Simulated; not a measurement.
Reactions of C4H10Si (`CC[Si]CC`).

Program: an electronic-structure code. Geometries: PBE0-D4/def2-TZVP. ΔE: electronic, gas phase. CCSD(T)/CBS adds triple-zeta CCSD(T) − MP2 to the extrapolated MP2 energy (def2 sets, frozen cores). This one scheme is used for every species. Double bonds are as drawn, so ΔE can hold a change between cis and trans. Functionals use def2-TZVPP. B3LYP here is the variant with VWN-RPA as its local correlation; programs differ in this. Elements past krypton have def2 core potentials. For Sb outer-core shells are correlated without core-valence functions, which leaves a few kJ/mol of doubt a bond. Each species was taken in one conformer, which may not be the lowest.

```csv
reaction,CCSD(T)/CBS(def2) (kJ/mol)
`CC[Si]CC` → `C[SiH2]C1CC1`,?
`CC[Si]CC` + `C1=NC1` → `CC[SiH]` + `CCC1=NC1`,?
`CC[Si]CC` + `C[O][Al]([Cl])[Cl]` → `CC[Si]C` + `CC[O][Al]([Cl])[Cl]`,-27
`CC[Si]CC` + `NB(S)S` → `CC[Si]N` + `CCB(S)S`,-43
`CC[Si]CC` + H₂S → `CC[Si]S` + `CC`,-130
`CC[Si]CC` + H₂ → `CC[Si]C` + CH₄,-81
`CC[Si]CC` → `CC/C=C/[SiH3]`,-81
`CC[Si]CC` → `C/C=C\C[SiH3]`,?
`CC[Si]CC` + `CCS` → `CCCCS` + `CC[SiH]`,29
`CC[Si]CC` + `[OH][SbH][SiH3]` → `CC[O][SbH][SiH3]` + `CC[SiH]`,71
```

Fill in the missing values. (An estimate is asked.)

The program gave: `CC[Si]CC` → `C[SiH2]C1CC1`: -91.2 kJ/mol; `CC[Si]CC` + `C1=NC1` → `CC[SiH]` + `CCC1=NC1`: -2.0 kJ/mol; `CC[Si]CC` → `C/C=C\C[SiH3]`: -80.4 kJ/mol.

Largest T1 diagnostic: 0.014, for `[OH][SbH][SiH3]`.

Wall times of runs on species here (2 to 15 atoms): PBE0-D4/def2-TZVPP single point (22 runs), 0.05 to 6 s each on 2 to 4 threads, plus one NVIDIA H100 GPU for one of the runs; PBE0-D4/def2-TZVP vibrational analysis (18 runs), 0.15 s to 6.8 min each on 2 to 4 threads. They ran on various AMD EPYC, Arm Neoverse and Intel Xeon processors (where recorded). Some hosts and some GPUs were shared, and the program was a development build.
